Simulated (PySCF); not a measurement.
An unknown is described by computed data only.

Elements present: C, Cl, H, O and Si. Monoisotopic mass: 163.9880 u.

| Item | Value |
| --- | --- |
| Polarisability | 111.8 au [wB97X-D/def2-SVPD] |
| Rotational structure | rotational constants A, B, C: 1.621, 0.839, 0.748 GHz [GFN2-xTB] |
| Triplet | lowest triplet excitation (Tamm–Dancoff): 4.12 eV [TDA wB97X-D/def2-SVPD] |
| Dipole | 3.07 D [wB97X-D/def2-SVPD] |
| 1H NMR | chemical shifts (computed TMS as zero) by class: 6.86 (1 H), 5.69 (1 H), 5.61 (1 H), 1.89 (3 H), 0.50 (3 H) ppm [GIAO PBE0/pcSseg-1] |
| 13C NMR | chemical shifts (computed TMS as zero) by class: 161.1 (1 C), 159.8 (1 C), 30.2 (1 C), 6.2 (1 C) ppm [GIAO PBE0/pcSseg-1] |
| UV, strongest line | among the 8 lowest singlet transitions: S3 at 6.62 eV (187 nm, f = 0.338) [TDDFT wB97X-D/def2-SVPD] |

Gas-phase values; electronic properties from PySCF, density fitting. Levels stand in brackets. Geometry: GFN2-xTB; no solvent, vibrations or thermal averaging. Each NMR value is the plain mean over a class of atoms that symmetry, rotation or inversion makes alike.

Problem. Which formula fits the mass and the elements?

Solution. C4H9ClOSi2 (calculated 163.9880). No other formula that holds each of these elements comes within 0.0003 u with a fitting electron parity and a possible valence count.

Problem. What is the compound? Reason from the data.

Solution. Numbering: `[CH3:1]/[CH:2]=[C:3]1\[SiH2:4][O:5][Si@@:6]1([CH3:7])[Cl:8]`. Its formula, C4H9ClOSi2, gives 2 degrees of unsaturation: 1 ring and 1 π bond in the structure found. 4 carbons fall into 4 classes; from least to most shielded: alkene CH carbon [C2] (161.1 ppm), fully substituted alkene carbon [C3] (159.8 ppm), allylic carbon [C1] (30.2 ppm), Si-methyl carbon [C7] (6.2 ppm). Hydrogen classes from least to most shielded: 1 H on an alkene CH carbon, C2 (6.86 ppm), 1 H on an oxygen-bound silicon, Si4 (5.69 ppm), 1 H on an oxygen-bound silicon, Si4 (5.61 ppm), 3 H on an allylic carbon, C1 (1.89 ppm, a mean of values up to 0.9 ppm apart in this geometry), 3 H on an Si-methyl carbon, C7 (0.50 ppm, a mean of values up to 0.5 ppm apart in this geometry). The optimised geometry has point group C1 and is an asymmetric top. Structure: `C[Si@@]1(/C([SiH2]O1)=C/C)Cl`. Computed isomers that give other values at the same levels: `C=C1[SiH2]O[Si@@]1(Cl)CC` (13C chemical shifts (computed TMS as zero) by class: 172.8 (1 C), 149.2 (1 C), 17.7 (1 C), 7.9 (1 C) ppm); `C=C1[SiH2]O[Si@@]1(C)CCl` (13C chemical shifts (computed TMS as zero) by class: 171.1 (1 C), 150.4 (1 C), 34.1 (1 C), -0.9 (1 C) ppm); `C=C1C[Si@](C)(Cl)O[SiH2]1` (13C chemical shifts (computed TMS as zero) by class: 153.1 (1 C), 138.1 (1 C), 27.4 (1 C), 5.2 (1 C) ppm). The assignments are read from this structure; whether some other isomer fits the data as well wasn't checked. The mirror image fits equally.

Wall times with 17 atoms in the input: PBE0/pcSseg-1 NMR shielding (4 runs), 46 to 59 s each on one thread of Intel Xeon; TDDFT wB97X-D/def2-SVPD, 2.1 min on one thread of Arm Neoverse N1. The times give a sense of scale, and aren't a controlled comparison. The hosts were shared with other jobs, which can slow a run.
